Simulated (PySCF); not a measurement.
## Working out the ionisation energy of Rn

Rn [Rn] (1S) → Rn⁺ [Xe] 4f14 5d10 6s2 6p5 (2P). Calculation: PySCF 2.14, in x2c-QZVPPall; scalar relativity by spin-free X2C-1e. Frozen: [Kr] 4d10 4f14. Energies in hartree (1 hartree = 27.21139 eV):

```csv
part,Rn (lower),Rn⁺ (upper)
UHF,-23556.376346,-23555.981180
MP2 opposite-spin,-0.509035,-0.483862
MP2 same-spin,-0.279231,-0.265679
```

**Question.** What does Hartree-Fock give?

**Answer.** (-23555.981180) − (-23556.376346) = 0.395166 hartree = 10.753 eV.

**Question.** What do MP2 and SCS-MP2 (6/5 opposite-spin, 1/3 same-spin) give?

**Answer.** The opposite-spin parts differ by 0.685 eV and the same-spin parts by 0.369 eV. MP2: 10.753 + (0.685) + (0.369) = 11.807 eV. SCS-MP2: 10.753 + 1.2 × (0.685) + (0.369)/3 = 11.698 eV.

A first-order spin-orbit estimate adds -1.110 eV to MP2 (valence and next inner shell), giving 10.697 eV against 10.748 eV (measured; NIST Atomic Spectra Database, ionization energies).

What remains against the reference includes basis incompleteness, the frozen core and correlation beyond second order.
